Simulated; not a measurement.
Pt24+, configuration [Kr] 4d10 4f8 (the NIST ground configuration). Calculated with a radial shooting solver on a logarithmic mesh with Libxc functionals: Dirac Kohn-Sham, LDA (Slater exchange, Perdew-Zunger correlation), spin-unpolarised, spherical densities, finite nucleus; open shells fill j = l - 1/2 first; Fermi nuclear charge, rms radius 5.427 fm.

Spin-orbit splittings of the eigenvalues, e(l+1/2) - e(l-1/2), with zeta = 2 splitting/(2l+1) and mean radii in bohr:

shell  occ.  splitting (eV)  zeta (eV)  <r> j=l-1/2  <r> j=l+1/2
2p        6            1727       1151      0.05908      0.06751
3p        6           380.8      253.9       0.1766       0.1920
3d       10           82.16      32.86       0.1673       0.1720
4p        6           98.12      65.41       0.4054       0.4350
4d       10           19.26      7.705       0.4350       0.4439
4f        8           4.666      1.333       0.4346       0.4385

Cost: the run behind this needed 0.13 s of wall time on one thread (processor not recorded).
